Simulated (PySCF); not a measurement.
[Yb(NC)2]+ at several levels of theory

Computed with PySCF 2.14.0 (density fitting, no spin-orbit coupling) at the geometry relaxed with TPSS:

```xyz
5
[Yb(NC)2]+ (singlet in the valence; each metal's 4f electrons, 13 of them, lie in its core potential, out of spins and levels)
Yb   -1.0846    0.0183    0.0000
N     0.0805   -0.0014    1.7120
C     0.7586   -0.0128    2.7119
N     0.0805   -0.0014   -1.7120
C     0.7586   -0.0128   -2.7119
```

```tsv
level	basis	state	HOMO (eV)	gap (eV)	charge on Yb1 (e)	population of f-type functions on Yb1 (polarisation alone where 4f lies in the core)	dipole about the centre of mass (D)	largest force component (eV/Å)
TPSS	Yb lcecp-1-SVP with ECP59, N def2-SVP, C def2-SVP	singlet	-11.58	2.35	1.51	0.03	7.01	0.00
CAM-B3LYP	the same	singlet	-14.43	6.44	1.54	0.04	7.43	1.28
TPSS	Yb lcecp-1-TZVP with ECP59, N def2-TZVP, C def2-TZVP	singlet	-11.67	2.49	1.87	0.03	7.05	0.68
```

In the lcecp rows the 4f levels are missing from HOMO and gap, and the state counts the valence alone.

Charges are Mulliken's, which hang on the basis. The relaxation used the grid (50, 194), these runs (75, 302) or, all-electron (x2c bases, spin-free X2C Hamiltonian), (99, 590).

**Question.** A further run in the first row's basis gives HOMO (eV) -16.89, gap (eV) 10.76, charge on Yb1 (e) 1.88, population of f-type functions on Yb1 (polarisation alone where 4f lies in the core) 0.04, dipole about the centre of mass (D) 7.97, largest force component (eV/Å) 3.00. Which level was it?
A. TPSSh
B. PBE0
C. HF

**Answer.** C. The others give HOMO -12.94 eV (PBE0); -12.18 eV (TPSSh).

In the first row's basis the gap widens with exact exchange: 2.3 eV for TPSS (none); 3.2 to 4.2 eV for TPSSh, PBE0 (a fixed share); 6.4 to 10.8 eV for CAM-B3LYP, Hartree–Fock (rising or full at long range).

No frequency check is given that shows the relaxed geometry to be a minimum. An lcecp potential fixes the number of 4f electrons, so in runs with it no electron can move into or out of that shell.

Time and hardware: 6 timed runs behind this (inputs of 5 atoms) took 2.7 to 54 s of wall time each (median 8 s), on 2 threads of Intel Xeon Platinum 8259CL (Skylake/Cascade Lake). The hosts were shared, so the times are rough.
